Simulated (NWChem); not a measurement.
```csv
,SMILES,formula,geometry optimised at
A,[SH][GeH3],GeH4S,PBE-D3(BJ)/def2-SVP
B,[F][GeH2][CH]=C,C2H5FGe,B3LYP/6-31G* (spherical d)
C,[S]=[Ti]([Cl])[NH2],TiNH2SCl,PBE0/def2-SVP
D,[CH3][Al]([OH])[Cl],CH4AlClO,B3LYP/6-31G* (spherical d)
```

Problem. Rank by dipole moment, lowest first, as NWChem gives it at Hartree-Fock/pcseg-2. Flexible species stand in one conformer each, which need not be the lowest.

Solution. D (0.77 D), A (1.50 D), B (2.46 D), C (4.26 D)
